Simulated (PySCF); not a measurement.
This PySCF input asks for the NMR shieldings of SMILES C=C[C@@H](Cl)C[CH2][GeH3], C5H11ClGe; the geometry comes from GFN2-xTB.

```python
import basis_set_exchange as bse
import numpy as np
from pyscf import gto, dft
from pyscf.prop import nmr

atoms = """
C    -2.808831    1.309654   -0.156392
C    -2.260249    0.129457   -0.367063
C    -0.867511   -0.134833   -0.848070
Cl   -0.071602    1.341055   -1.437492
C    -0.007174   -0.729793    0.263480
C     1.379498   -1.146875   -0.205710
Ge    2.626324    0.319798   -0.694428
H    -3.816018    1.401560    0.211089
H    -2.280412    2.227086   -0.351013
H    -2.814664   -0.778876   -0.165533
H    -0.895940   -0.820882   -1.701435
H     0.076882    0.004032    1.068947
H    -0.536868   -1.601803    0.660217
H     1.858844   -1.702887    0.603092
H     1.287939   -1.839878   -1.044792
H     4.013485   -0.196848   -0.405212
H     2.453939    1.526862    0.166782
H     2.653598    0.699490   -2.137643
"""
names = dict.fromkeys(["C", "Cl", "Ge", "H"], "pcSseg-1")
basis = {el: gto.basis.parse(bse.get_basis(n, elements=[el], fmt="nwchem")) for el, n in names.items()}
mol = gto.M(atom=atoms, basis=basis, charge=0, verbose=0)
mf = dft.RKS(mol, xc="PBE0")
mf.grids.level = 2
mf.grids.alignment = dft.numint.BLKSIZE   # the property module wants whole blocks of grid points
mf.conv_tol = 1e-9
mf.kernel()

calc = nmr.RKS(mf)   # GIAO
C = mf.mo_coeff
Co = C[:, mf.mo_occ > 0]
resp = mf.gen_response(singlet=True, hermi=2)
def vind(x):   # induced exchange potential for any number of trial vectors
    d = np.einsum("pi,xij,qj->xpq", C, 2 * x.reshape(-1, C.shape[1], Co.shape[1]), Co, optimize=True)
    return np.einsum("xpq,pi,qj->xij", resp(d - d.transpose(0, 2, 1)), C, Co, optimize=True).ravel()
mo1, _ = nmr.rhf.solve_mo1(calc, with_cphf=vind)
sigma = calc.kernel(mo1)
for i, s in enumerate(sigma):   # ppm
    print("%2d %-2s %9.2f" % (i, mol.atom_pure_symbol(i), np.trace(s) / 3))
```

Question: Give the expected output.

Answer: 
```
 0 C      64.11
 1 C      41.76
 2 C     113.52
 3 Cl    817.51
 4 C     145.97
 5 C     173.19
 6 Ge   1550.97
 7 H      26.11
 8 H      25.64
 9 H      25.46
10 H      27.35
11 H      30.33
12 H      29.45
13 H      30.34
14 H      30.78
15 H      28.10
16 H      27.83
17 H      27.51
```

These numbers come from an equivalent density-fitted implementation of the same equations, which agrees with the script to about 0.01 ppm for H and up to a few tenths of a ppm for heavy atoms, so last digits may differ.

Relativistic effects, spin–orbit coupling among them, are left out; they matter for Ge and for the light atoms bonded to it.

Size and cost of the density-fitted run: 205 basis functions, 90 s wall time on 1 thread of an Arm Neoverse N1, shared host; peak memory 0.89 GiB.
